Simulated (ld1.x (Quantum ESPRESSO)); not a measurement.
What one change does to a pseudopotential (Po, ultrasoft)

ld1.x (Quantum ESPRESSO) 7.5 input, shortened:

```
&input
   title='Po', zed=84., rel=2, dft='PBE', iswitch=3,
   config='[Xe] 4f14 5d10 6s2 6p4', rel_dist='average'
 /
 &inputp
   pseudotype=3, tm=.true., lloc=-2, rcloc=1.80,
   nlcc=.false.,
   which_augfun='PSQ', rmatch_augfun_nc=.true.
 /
6
6S  1  0   2.00   0.00  1.50  1.90  0.0
6S  1  0   0.00   0.25  1.50  1.90  0.0
6P  2  1   4.00   0.00  1.90  2.55  0.0
6P  2  1   0.00   0.75  1.90  2.55  0.0
5D  3  2  10.00   0.00  1.45  1.60  0.0
5D  3  2   0.00  -1.20  1.45  1.60  0.0
 &test
   configts(1)='5d10 6s2 6p4'
 /
```

Open shells are filled in proportion to 2j + 1 (rel_dist='average').

Change: waves 6p (bound): rcut 1.88, rcutus 2.00 bohr; 6p channel at 0.75 Ry: rcut 1.88, rcutus 2.00 bohr.

Cutoffs: the cutoffs (Ry, on a coarse ladder) from which the occupation-weighted sum of valence levels, in a spherical-Bessel basis at the reference potential, stays within 10 and 1 mRy of its value at 400 Ry; they do not see the model core or the augmentation charge, which bear on the density cutoff. Errors are all-electron minus pseudo energies relative to the spin-unpolarised reference configuration.

Question: Predict the effect on cutoff, ghosts and configuration errors.

Answer: The potential gets neither clearly harder nor softer (55 Ry and 100 Ry → 55 Ry and 100 Ry); the number of tests that count goes from 7 to 6; of the 6 tests that both files solve, the error grows in 1 and shrinks in 2 by more than 15 % and 0.3 meV (median size 6.3 → 5.8 meV); neither file shows a bound ghost at the reference potential, the only one tested.

| quantity | base | changed |
| --- | --- | --- |
| cutoff, loose | 55 Ry | 55 Ry |
| cutoff, tight | 100 Ry | 100 Ry |
| bound ghosts | none | none |
| tests counted (converged, no solver errors) | 7 of 7 | 6 of 7 |
| error for 5d10 6s2 6p3, meV [ΔE 9.39 eV] | +0.1 | -0.3 |
| error for 5d10 6s2 6p2, meV [ΔE 26.58 eV] | +2.0 | -2.3 |
| error for 5d10 6s2 6p1, meV [ΔE 52.33 eV] | +11 | -9.3 |
| error for 5d10 6s2 6p0, meV [ΔE 87.21 eV] | +38 | -24 |
| error for 5d10 6s2 6p4.3, meV [ΔE -1.44 eV] | +0.1 | +0.1 |
| error for 5d10 6s0 6p6, meV [ΔE 22.64 eV] | -20 | +28 |
| lowest overlap eigenvalue by channel | s 0.42, p1/2 0.50, p3/2 0.50, d3/2 0.80, d5/2 0.93 | s 0.42, p1/2 0.52, p3/2 0.59, d3/2 0.80, d5/2 0.93 |

Changed file: Tests not counted: 5d9 6s2 6p5 (solver errors, printed error -428 meV).

Of two timed runs behind this, the shorter needed 3.5 s of wall time and the longer 4 s, on one thread (processor not recorded).
